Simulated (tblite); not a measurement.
A geometry optimisation, step by step.

C4H5BCl2S.
Atom-mapped SMILES: `[CH:1]#[C:2][C@H:3]([S:4][CH3:5])[B:6]([Cl:7])[Cl:8]` (hydrogens: H9 on C1; H10 on C3; H11, H12, H13 on C5)

Computed with GFN2-xTB (tblite), gas phase: L-BFGS steps from a force-field or distance-geometry start until the largest atomic force falls under 0.01 eV/Å. 8 of its 110 geometries are shown.

Step 0: E = -670.5559 eV, largest atomic force 2.686 eV/Å
```
atom  x, y, z in Å  |  force x, y, z in eV/Å
C1     -0.377    2.438   -0.845   -0.307   0.446   0.030
C2      0.156    1.369   -0.789    0.727  -0.840  -0.100
C3      0.843    0.048   -0.715   -0.396   1.916  -0.206
S4     -0.400   -1.242   -0.984   -0.465  -1.123  -0.535
C5     -1.535   -1.242    0.428   -0.847   0.778   0.712
B6      1.604   -0.084    0.639    1.671  -1.779   1.121
Cl7     0.918   -1.086    2.014    1.173   1.275  -0.873
Cl8     3.455    0.100    0.562   -1.824   0.005   0.358
H9     -0.871    3.375   -0.890    0.176  -0.388   0.003
H10     1.540   -0.027   -1.585   -0.553   0.012   0.469
H11    -2.584   -1.183    0.030    1.003  -0.047   0.311
H12    -1.313   -0.330    1.038   -0.443  -0.765  -0.614
H13    -1.442   -2.135    1.081    0.087   0.512  -0.676
```

Step 16: E = -671.2135 eV, largest atomic force 0.152 eV/Å
```
atom  x, y, z in Å  |  force x, y, z in eV/Å
C1     -0.381    2.380   -0.789   -0.017   0.014   0.037
C2      0.174    1.324   -0.687    0.024   0.055   0.000
C3      0.815    0.030   -0.665    0.002  -0.025  -0.029
S4     -0.445   -1.282   -1.039   -0.064  -0.137   0.012
C5     -1.577   -1.197    0.382    0.002   0.011  -0.011
B6      1.715   -0.241    0.634    0.014  -0.042   0.005
Cl7     1.125   -0.922    2.090   -0.038   0.032  -0.003
Cl8     3.385    0.158    0.575    0.043   0.039  -0.056
H9     -0.848    3.312   -0.889   -0.043   0.026   0.057
H10     1.427   -0.019   -1.572    0.129  -0.026   0.010
H11    -2.591   -1.180   -0.003   -0.020  -0.012  -0.027
H12    -1.376   -0.290    0.938   -0.028   0.057  -0.019
H13    -1.427   -2.071    1.008   -0.004   0.008   0.022
```

Step 31: E = -671.2525 eV, largest atomic force 0.126 eV/Å
```
atom  x, y, z in Å  |  force x, y, z in eV/Å
C1     -0.389    2.275   -0.621   -0.049   0.055  -0.003
C2      0.207    1.239   -0.699   -0.043  -0.070   0.095
C3      0.850   -0.057   -0.697   -0.004   0.100  -0.039
S4     -0.411   -1.387   -1.014    0.041   0.019   0.043
C5     -1.621   -1.135    0.318   -0.002  -0.017  -0.007
B6      1.761   -0.217    0.613    0.017  -0.071  -0.031
Cl7     1.186   -0.739    2.136   -0.063   0.014  -0.047
Cl8     3.416    0.217    0.465    0.069   0.002   0.044
H9     -0.889    3.198   -0.608    0.026  -0.025  -0.013
H10     1.472   -0.122   -1.594    0.000  -0.026  -0.043
H11    -2.604   -1.245   -0.129   -0.028  -0.005   0.021
H12    -1.509   -0.137    0.727    0.024  -0.001  -0.059
H13    -1.473   -1.888    1.085    0.012   0.025   0.037
```

Step 47: E = -671.2698 eV, largest atomic force 0.114 eV/Å
```
atom  x, y, z in Å  |  force x, y, z in eV/Å
C1     -0.414    2.245   -0.560   -0.073   0.081  -0.020
C2      0.185    1.215   -0.674    0.038  -0.102  -0.003
C3      0.867   -0.056   -0.720   -0.042  -0.015  -0.010
S4     -0.358   -1.445   -0.970    0.009   0.063  -0.006
C5     -1.611   -1.110    0.304    0.010   0.009   0.004
B6      1.776   -0.231    0.585    0.112   0.019  -0.013
Cl7     1.138   -0.691    2.099   -0.036  -0.015   0.050
Cl8     3.453    0.142    0.481    0.010  -0.036  -0.011
H9     -0.923    3.160   -0.526   -0.027   0.046   0.013
H10     1.458   -0.095   -1.641   -0.013  -0.036   0.039
H11    -2.579   -1.309   -0.150    0.043  -0.002   0.051
H12    -1.542   -0.064    0.592   -0.029  -0.058  -0.040
H13    -1.452   -1.760    1.161   -0.002   0.046  -0.055
```

Step 62: E = -671.3053 eV, largest atomic force 0.504 eV/Å
```
atom  x, y, z in Å  |  force x, y, z in eV/Å
C1     -0.588    2.228   -0.518    0.275  -0.241   0.058
C2      0.150    1.280   -0.569   -0.311   0.287  -0.032
C3      0.906    0.059   -0.661    0.048  -0.016   0.049
S4     -0.257   -1.388   -0.979   -0.050   0.090   0.195
C5     -1.570   -1.040    0.227   -0.217   0.196   0.194
B6      1.820   -0.312    0.600    0.068  -0.124   0.041
Cl7     1.178   -0.568    2.175   -0.006   0.105  -0.090
Cl8     3.523   -0.544    0.393   -0.185   0.013  -0.048
H9     -1.169    3.102   -0.452    0.048  -0.061  -0.023
H10     1.497    0.082   -1.580    0.015   0.007  -0.026
H11    -2.436   -1.665   -0.028    0.417   0.164   0.064
H12    -1.839    0.024    0.127    0.070  -0.467   0.089
H13    -1.220   -1.257    1.248   -0.172   0.046  -0.472
```

Step 78: E = -671.3658 eV, largest atomic force 0.237 eV/Å
```
atom  x, y, z in Å  |  force x, y, z in eV/Å
C1     -0.632    2.281   -0.485   -0.086   0.150  -0.005
C2      0.138    1.367   -0.534    0.092  -0.196  -0.096
C3      0.945    0.187   -0.642    0.063   0.006   0.014
S4     -0.143   -1.321   -0.924    0.004  -0.021  -0.089
C5     -1.515   -1.037    0.220   -0.059  -0.002   0.024
B6      1.782   -0.361    0.589   -0.023  -0.058   0.023
Cl7     1.164   -0.382    2.198    0.004   0.089   0.024
Cl8     3.320   -1.080    0.291    0.036  -0.031   0.013
H9     -1.257    3.122   -0.464   -0.016   0.058   0.065
H10     1.547    0.222   -1.556   -0.080   0.067   0.020
H11    -2.200   -1.865    0.052    0.036   0.024   0.080
H12    -2.010   -0.095   -0.004    0.095  -0.031  -0.053
H13    -1.144   -1.037    1.242   -0.065  -0.053  -0.019
```

Step 93: E = -671.3875 eV, largest atomic force 0.027 eV/Å
```
atom  x, y, z in Å  |  force x, y, z in eV/Å
C1     -0.619    2.279   -0.410    0.004  -0.021   0.001
C2      0.115    1.341   -0.542   -0.005   0.021   0.002
C3      0.943    0.178   -0.674    0.001  -0.008   0.000
S4     -0.100   -1.377   -0.906   -0.016   0.005  -0.009
C5     -1.505   -1.056    0.190    0.002   0.004  -0.010
B6      1.777   -0.345    0.569   -0.023  -0.009   0.001
Cl7     1.191   -0.154    2.182   -0.011   0.014  -0.002
Cl8     3.252   -1.201    0.314    0.000   0.008   0.004
H9     -1.234    3.122   -0.310    0.015   0.003   0.003
H10     1.516    0.231   -1.602    0.007  -0.004  -0.006
H11    -2.172   -1.904    0.078    0.016  -0.014   0.005
H12    -2.000   -0.143   -0.126   -0.008   0.017  -0.001
H13    -1.168   -0.972    1.219    0.018  -0.016   0.013
```

Step 109: E = -671.3901 eV, largest atomic force 0.008 eV/Å
```
atom  x, y, z in Å  |  force x, y, z in eV/Å
C1     -0.599    2.296   -0.416    0.000   0.000  -0.001
C2      0.122    1.349   -0.559   -0.003   0.004  -0.002
C3      0.934    0.174   -0.689   -0.002  -0.002   0.001
S4     -0.132   -1.356   -0.960    0.003  -0.001   0.003
C5     -1.496   -1.077    0.199    0.002  -0.004  -0.007
B6      1.753   -0.337    0.570    0.001   0.001  -0.001
Cl7     1.155   -0.102    2.172   -0.003   0.003   0.006
Cl8     3.220   -1.210    0.350    0.005  -0.004  -0.004
H9     -1.198    3.150   -0.310    0.002   0.000  -0.001
H10     1.522    0.224   -1.608   -0.001   0.002  -0.001
H11    -2.156   -1.931    0.089   -0.004  -0.004  -0.002
H12    -2.012   -0.160   -0.071    0.000   0.007   0.004
H13    -1.118   -1.021    1.215   -0.002  -0.004   0.005
```

Question: Summarise the path.

Answer: The energy falls by 0.8342 eV from step 0 to step 109; nine tenths of that is first reached at step 63. It rises by more than 0.2 meV at steps 2, 59 and 65. The largest force goes from 2.686 to 0.008 eV/Å. Among the bonds B6–Cl8 changes most, from 1.862 to 1.722 Å; the atoms move by 0.777 Å rms after alignment.

Question: Follow the three bonds and two angles with the largest change from start to end.

Answer: 
```json
{"step": "0", "E above end (eV)": "0.8342", "largest force (eV/Å)": "2.686", "B6–Cl8 (Å)": "1.862", "B6–Cl7 (Å)": "1.834", "C3–S4 (Å)": "1.811", "S4–C3–B6 (°)": "113.8", "C2–C3–B6 (°)": "110.1"}
{"step": "5", "E above end (eV)": "0.2447", "largest force (eV/Å)": "0.445", "B6–Cl8 (Å)": "1.706", "B6–Cl7 (Å)": "1.705", "C3–S4 (Å)": "1.875", "S4–C3–B6 (°)": "110.8", "C2–C3–B6 (°)": "117.5"}
{"step": "9", "E above end (eV)": "0.2050", "largest force (eV/Å)": "0.320", "B6–Cl8 (Å)": "1.728", "B6–Cl7 (Å)": "1.715", "C3–S4 (Å)": "1.861", "S4–C3–B6 (°)": "110.6", "C2–C3–B6 (°)": "116.6"}
{"step": "14", "E above end (eV)": "0.1813", "largest force (eV/Å)": "0.187", "B6–Cl8 (Å)": "1.713", "B6–Cl7 (Å)": "1.715", "C3–S4 (Å)": "1.864", "S4–C3–B6 (°)": "114.2", "C2–C3–B6 (°)": "114.8"}
{"step": "19", "E above end (eV)": "0.1703", "largest force (eV/Å)": "0.159", "B6–Cl8 (Å)": "1.728", "B6–Cl7 (Å)": "1.708", "C3–S4 (Å)": "1.863", "S4–C3–B6 (°)": "115.8", "C2–C3–B6 (°)": "113.5"}
{"step": "24", "E above end (eV)": "0.1588", "largest force (eV/Å)": "0.159", "B6–Cl8 (Å)": "1.714", "B6–Cl7 (Å)": "1.711", "C3–S4 (Å)": "1.861", "S4–C3–B6 (°)": "116.2", "C2–C3–B6 (°)": "112.7"}
{"step": "28", "E above end (eV)": "0.1443", "largest force (eV/Å)": "0.208", "B6–Cl8 (Å)": "1.728", "B6–Cl7 (Å)": "1.707", "C3–S4 (Å)": "1.863", "S4–C3–B6 (°)": "115.8", "C2–C3–B6 (°)": "111.1"}
{"step": "33", "E above end (eV)": "0.1336", "largest force (eV/Å)": "0.152", "B6–Cl8 (Å)": "1.712", "B6–Cl7 (Å)": "1.712", "C3–S4 (Å)": "1.858", "S4–C3–B6 (°)": "117.0", "C2–C3–B6 (°)": "109.8"}
{"step": "38", "E above end (eV)": "0.1265", "largest force (eV/Å)": "0.094", "B6–Cl8 (Å)": "1.724", "B6–Cl7 (Å)": "1.706", "C3–S4 (Å)": "1.867", "S4–C3–B6 (°)": "115.3", "C2–C3–B6 (°)": "109.5"}
{"step": "43", "E above end (eV)": "0.1232", "largest force (eV/Å)": "0.100", "B6–Cl8 (Å)": "1.715", "B6–Cl7 (Å)": "1.713", "C3–S4 (Å)": "1.866", "S4–C3–B6 (°)": "114.7", "C2–C3–B6 (°)": "108.9"}
{"step": "47", "E above end (eV)": "0.1202", "largest force (eV/Å)": "0.114", "B6–Cl8 (Å)": "1.720", "B6–Cl7 (Å)": "1.706", "C3–S4 (Å)": "1.869", "S4–C3–B6 (°)": "113.6", "C2–C3–B6 (°)": "109.9"}
{"step": "52", "E above end (eV)": "0.1129", "largest force (eV/Å)": "0.217", "B6–Cl8 (Å)": "1.714", "B6–Cl7 (Å)": "1.717", "C3–S4 (Å)": "1.862", "S4–C3–B6 (°)": "112.6", "C2–C3–B6 (°)": "111.6"}
{"step": "57", "E above end (eV)": "0.0985", "largest force (eV/Å)": "0.171", "B6–Cl8 (Å)": "1.722", "B6–Cl7 (Å)": "1.710", "C3–S4 (Å)": "1.871", "S4–C3–B6 (°)": "109.6", "C2–C3–B6 (°)": "114.9"}
{"step": "62", "E above end (eV)": "0.0848", "largest force (eV/Å)": "0.504", "B6–Cl8 (Å)": "1.730", "B6–Cl7 (Å)": "1.720", "C3–S4 (Å)": "1.884", "S4–C3–B6 (°)": "107.9", "C2–C3–B6 (°)": "116.5"}
{"step": "66", "E above end (eV)": "0.0660", "largest force (eV/Å)": "0.186", "B6–Cl8 (Å)": "1.720", "B6–Cl7 (Å)": "1.719", "C3–S4 (Å)": "1.881", "S4–C3–B6 (°)": "108.1", "C2–C3–B6 (°)": "116.2"}
{"step": "71", "E above end (eV)": "0.0512", "largest force (eV/Å)": "0.154", "B6–Cl8 (Å)": "1.726", "B6–Cl7 (Å)": "1.716", "C3–S4 (Å)": "1.885", "S4–C3–B6 (°)": "104.8", "C2–C3–B6 (°)": "119.7"}
{"step": "76", "E above end (eV)": "0.0303", "largest force (eV/Å)": "0.167", "B6–Cl8 (Å)": "1.723", "B6–Cl7 (Å)": "1.724", "C3–S4 (Å)": "1.883", "S4–C3–B6 (°)": "100.0", "C2–C3–B6 (°)": "121.1"}
{"step": "81", "E above end (eV)": "0.0133", "largest force (eV/Å)": "0.093", "B6–Cl8 (Å)": "1.724", "B6–Cl7 (Å)": "1.731", "C3–S4 (Å)": "1.887", "S4–C3–B6 (°)": "94.2", "C2–C3–B6 (°)": "122.9"}
{"step": "85", "E above end (eV)": "0.0078", "largest force (eV/Å)": "0.089", "B6–Cl8 (Å)": "1.727", "B6–Cl7 (Å)": "1.728", "C3–S4 (Å)": "1.884", "S4–C3–B6 (°)": "95.8", "C2–C3–B6 (°)": "120.8"}
{"step": "90", "E above end (eV)": "0.0032", "largest force (eV/Å)": "0.039", "B6–Cl8 (Å)": "1.725", "B6–Cl7 (Å)": "1.726", "C3–S4 (Å)": "1.886", "S4–C3–B6 (°)": "96.1", "C2–C3–B6 (°)": "120.1"}
{"step": "95", "E above end (eV)": "0.0024", "largest force (eV/Å)": "0.045", "B6–Cl8 (Å)": "1.724", "B6–Cl7 (Å)": "1.726", "C3–S4 (Å)": "1.886", "S4–C3–B6 (°)": "96.9", "C2–C3–B6 (°)": "119.8"}
{"step": "100", "E above end (eV)": "0.0012", "largest force (eV/Å)": "0.045", "B6–Cl8 (Å)": "1.725", "B6–Cl7 (Å)": "1.726", "C3–S4 (Å)": "1.885", "S4–C3–B6 (°)": "97.1", "C2–C3–B6 (°)": "119.3"}
{"step": "104", "E above end (eV)": "0.0003", "largest force (eV/Å)": "0.038", "B6–Cl8 (Å)": "1.722", "B6–Cl7 (Å)": "1.727", "C3–S4 (Å)": "1.884", "S4–C3–B6 (°)": "98.1", "C2–C3–B6 (°)": "119.1"}
{"step": "109", "E above end (eV)": "0.0000", "largest force (eV/Å)": "0.008", "B6–Cl8 (Å)": "1.722", "B6–Cl7 (Å)": "1.726", "C3–S4 (Å)": "1.884", "S4–C3–B6 (°)": "98.3", "C2–C3–B6 (°)": "118.9"}
```

What follows is the cost of the whole relaxation. On one thread, Arm Neoverse V1 (aarch64), shared host, this took 1.0 s wall.
